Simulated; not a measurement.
Reactions of `O[Si](F)(Cl)CS`.

Program: an electronic-structure code. Geometries: PBE0-D4/def2-TZVP. ΔE: electronic, gas phase. CCSD(T)/CBS is the MP2 limit (def2-TZVPP, def2-QZVPP) plus CCSD(T) − MP2 in def2-TZVPP, frozen cores. This one scheme is used for every species, atoms too. Functionals use def2-TZVPP. B3LYP here is the variant with VWN-RPA as its local correlation; programs differ in this. Open shells (•) are unrestricted, without spin–orbit coupling. Spin–orbit coupling would lower the free atoms: a little for C, Cl, F, O, S, Si. def2 core potentials past Kr. For Br, Te outer-core shells are correlated without core-valence functions, so the limit isn't a true one: a few kJ/mol of doubt a bond, and 10 to 20 or more in all where bonds break to atoms. Scalar relativity is left out up to krypton. Each species was taken in one conformer, which may not be the lowest.

| reaction | MP2/CBS(def2) (kJ/mol) | B3LYP-D4 (kJ/mol) | PBE0-D4 (kJ/mol) | CCSD(T)/CBS(def2) (kJ/mol) |
| --- | --- | --- | --- | --- |
| `O[Si](F)(Cl)CS` + H₂Te → `O[Si](F)(Cl)[TeH]` + CH₃SH | -51 | -41 | -44 | -44 |
| `O[Si](F)(Cl)CS` + CH₃NH₂ → `CN[Si](O)(F)Cl` + CH₃SH | -67 | -67 | -63 | -66 |
| `O[Si](F)(Cl)CS` → C• + Cl• + F• + 4 H• + O• + S• + Si• | 3922 | 3761 | 3780 | 3810 |
| `O[Si](F)(Cl)CS` + HBr → `O[Si](F)(Cl)Br` + CH₃SH | -84 | -76 | -78 | -79 |

Largest T1 diagnostic: 0.012, for Si•.

Wall-clock times of runs on species here (2 to 11 atoms): PBE0-D4/def2-TZVPP single point (8 runs), 0.25 to 5.5 s each; CCSD(T)/def2-TZVPP single point (8 runs), 0.75 s to 4.9 min each. They ran on 2 to 4 threads of various AMD EPYC, Arm Neoverse and Intel Xeon processors (where recorded). Some hosts were shared with other jobs. The program was a development build.
